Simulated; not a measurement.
C₁₂H₁₀N₂Ti⁻, that is TiCp2(CN)2 with one electron more. The state is a doublet with charge -1. Geometry PBE-D4/def2-SVP; atoms count from 1.

```xyz
25

Ti   -0.076   -0.080    0.255
C     1.529   -0.557   -1.404
C     1.141   -1.794   -0.812
C     1.586   -1.778    0.550
C     2.243   -0.540    0.789
C     2.197    0.228   -0.409
H     1.341   -0.258   -2.442
H     0.584   -2.606   -1.293
H     1.398   -2.559    1.294
H     2.651   -0.207    1.749
H     2.586    1.246   -0.537
C    -0.662    1.482   -1.414
C    -0.862    2.106   -0.149
C    -1.928    1.410    0.511
C    -2.379    0.371   -0.349
C    -1.591    0.398   -1.533
H     0.081    1.781   -2.164
H    -0.294    2.947    0.266
H    -2.289    1.608    1.525
H    -3.152   -0.366   -0.109
H    -1.669   -0.302   -2.374
C    -1.204   -1.713    1.065
N    -1.824   -2.650    1.438
C     0.206    0.673    2.242
N     0.389    1.160    3.305
```

Single mean-field runs in def2-TZVP are fitted with def2-universal-jkfit.

Q: Estimate the Mulliken populations from the PBE0/def2-TZVP orbitals of the program.

A: 
```csv
atom,charge (e),spin (α − β),d electrons
Ti1,0.18,1.05,2.76
C2,-0.20,-0.01,–
C3,-0.16,0.02,–
C4,-0.14,0.00,–
C5,-0.17,-0.02,–
C6,-0.14,0.00,–
H7,0.11,0.00,–
H8,0.12,0.00,–
H9,0.15,0.00,–
H10,0.15,0.00,–
H11,0.11,0.00,–
C12,-0.20,-0.01,–
C13,-0.16,0.02,–
C14,-0.14,0.00,–
C15,-0.17,-0.02,–
C16,-0.14,0.00,–
H17,0.11,0.00,–
H18,0.13,0.00,–
H19,0.15,0.00,–
H20,0.15,0.00,–
H21,0.11,0.00,–
C22,-0.25,-0.10,–
N23,-0.17,0.08,–
C24,-0.25,-0.10,–
N25,-0.17,0.08,–
```
Mulliken values depend strongly on the basis.

Q: Where does the spin sit?

A: Summed by element: Ti 1.05, C -0.22, H 0.00, N 0.17, of 1 unpaired in all. Largest on single atoms: Ti1 1.05, C24 -0.10, C22 -0.10.

Q: And the Mayer bond orders between heavy atoms (over 0.3)?

A: Ti1–C2 0.32 (2.36 Å); Ti1–C3 0.32 (2.36 Å); Ti1–C12 0.31 (2.36 Å); Ti1–C13 0.32 (2.36 Å); Ti1–C22 0.88 (2.14 Å); Ti1–C24 0.88 (2.14 Å); C2–C3 1.29 (1.43 Å); C2–C6 1.25 (1.43 Å); C3–C4 1.30 (1.43 Å); C4–C5 1.37 (1.42 Å); C5–C6 1.35 (1.42 Å); C12–C13 1.30 (1.43 Å); C12–C16 1.25 (1.43 Å); C13–C14 1.30 (1.43 Å); C14–C15 1.37 (1.42 Å); C15–C16 1.35 (1.42 Å); C22–N23 2.93 (1.18 Å); C24–N25 2.93 (1.18 Å).
